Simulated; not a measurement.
Problem. All-electron calculation, scalar-relativistic Kohn-Sham, LDA (Slater exchange, Perdew-Wang correlation), spin-polarised, spherical densities, finite nucleus; open shells are filled with parallel spins first (spin-orbit coupling, left out, can overturn this in heavy ions); Fermi nuclear charge, rms radius of each element as measured or else 0.836 A^(1/3) + 0.57 fm. Program: a radial shooting solver on a logarithmic mesh with Libxc functionals. Response by self-consistent Sternheimer equations with the Hartree and adiabatic LDA kernel, the relativistic mass of each level held fixed and spin-orbit coupling left out. For heavy and open-shell atoms this level of theory can miss by tens of per cent. Rank Po, Po4+, Po3+, Po6+, Po2+, Po+, Po5+ (NIST ground configurations) by static dipole polarisability, largest first.

Solution. Po 48.35, Po+ 25.76, Po2+ 16.14, Po3+ 10.62, Po4+ 7.149, Po5+ 4.783, Po6+ 2.282 bohr^3.

Time and hardware: 7 timed runs behind this took 1.8 to 5.7 s of wall time each (median 2.1 s), on one thread (processor not recorded).
